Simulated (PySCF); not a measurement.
A PySCF script (with the pyscf-properties extension) for the NMR shieldings of SMILES C[C@@H](S[SiH3])C1C[Se]C1, C5H12SSeSi, on a GFN2-xTB geometry:

```python
import basis_set_exchange as bse
import numpy as np
from pyscf import gto, dft
from pyscf.prop import nmr

atoms = """
C    -0.427416    1.838503   -0.084158
C     0.030375    0.393522    0.012456
S     1.265777    0.207680    1.374201
Si    3.101189    0.532493    0.323474
C    -1.121914   -0.556571    0.302122
C    -0.723506   -2.031416    0.393035
Se   -2.341483   -2.625671   -0.582065
C    -2.158290   -0.667069   -0.821195
H    -1.162932    1.947034   -0.879587
H     0.414314    2.493780   -0.296298
H    -0.878439    2.149529    0.855586
H     0.530789    0.089565   -0.911722
H     4.113717    0.294158    1.332066
H     3.120407    1.895488   -0.199226
H     3.136255   -0.421920   -0.781083
H    -1.604364   -0.246726    1.232530
H     0.166742   -2.270969   -0.188026
H    -0.634647   -2.437519    1.397201
H    -3.084805   -0.116775   -0.673782
H    -1.746918   -0.456437   -1.808565
"""
names = dict.fromkeys(["C", "S", "Si", "Se", "H"], "pcSseg-1")
basis = {el: gto.basis.parse(bse.get_basis(n, elements=[el], fmt="nwchem")) for el, n in names.items()}
mol = gto.M(atom=atoms, basis=basis, charge=0, verbose=0)
mf = dft.RKS(mol, xc="PBE0")
mf.grids.level = 2
mf.grids.alignment = dft.numint.BLKSIZE   # the property module wants whole blocks of grid points
mf.conv_tol = 1e-9
mf.kernel()

calc = nmr.RKS(mf)   # GIAO
C = mf.mo_coeff
Co = C[:, mf.mo_occ > 0]
resp = mf.gen_response(singlet=True, hermi=2)
def vind(x):   # induced exchange potential for any number of trial vectors
    d = np.einsum("pi,xij,qj->xpq", C, 2 * x.reshape(-1, C.shape[1], Co.shape[1]), Co, optimize=True)
    return np.einsum("xpq,pi,qj->xij", resp(d - d.transpose(0, 2, 1)), C, Co, optimize=True).ravel()
mo1, _ = nmr.rhf.solve_mo1(calc, with_cphf=vind)
sigma = calc.kernel(mo1)
for i, s in enumerate(sigma):   # ppm
    w = np.linalg.eigvalsh((s + s.T) / 2)
    print("%2d %-2s iso %8.1f  s11 %8.1f  s22 %8.1f  s33 %8.1f" % (i, mol.atom_pure_symbol(i), w.mean(), *w))
```

Q: Give the expected output.

A: 
```
 0 C  iso    165.1  s11    151.0  s22    158.9  s33    185.3
 1 C  iso    131.6  s11    112.5  s22    128.3  s33    153.9
 2 S  iso    661.8  s11    503.9  s22    561.2  s33    920.2
 3 Si iso    403.3  s11    357.8  s22    393.3  s33    458.7
 4 C  iso    138.5  s11    110.2  s22    139.4  s33    165.9
 5 C  iso    154.0  s11    136.5  s22    140.7  s33    185.0
 6 Se iso   1662.7  s11    870.3  s22   1665.0  s33   2452.8
 7 C  iso    154.2  s11    137.6  s22    140.3  s33    184.8
 8 H  iso     30.4  s11     24.6  s22     29.6  s33     36.9
 9 H  iso     30.3  s11     25.0  s22     29.2  s33     36.6
10 H  iso     30.8  s11     27.5  s22     28.2  s33     36.6
11 H  iso     29.4  s11     26.4  s22     29.5  s33     32.3
12 H  iso     27.2  s11     23.4  s22     24.5  s33     33.7
13 H  iso     27.0  s11     22.7  s22     25.5  s33     32.9
14 H  iso     27.1  s11     22.6  s22     26.1  s33     32.6
15 H  iso     28.7  s11     25.8  s22     29.6  s33     30.7
16 H  iso     28.4  s11     23.1  s22     28.9  s33     33.1
17 H  iso     28.5  s11     22.9  s22     28.1  s33     34.5
18 H  iso     28.7  s11     23.6  s22     27.1  s33     35.3
19 H  iso     28.5  s11     23.9  s22     28.5  s33     33.0
```

These numbers come from an equivalent density-fitted implementation of the same equations, which agrees with the script to about 0.01 ppm for H and up to a few tenths of a ppm for heavy atoms, so last digits may differ.

Relativistic effects, spin–orbit coupling among them, are left out; they matter for Se and for the light atoms bonded to it.

Size and cost of the density-fitted run: 234 basis functions, 100 s wall time on 1 thread of an Arm Neoverse N1, shared host; peak memory 1.1 GiB.
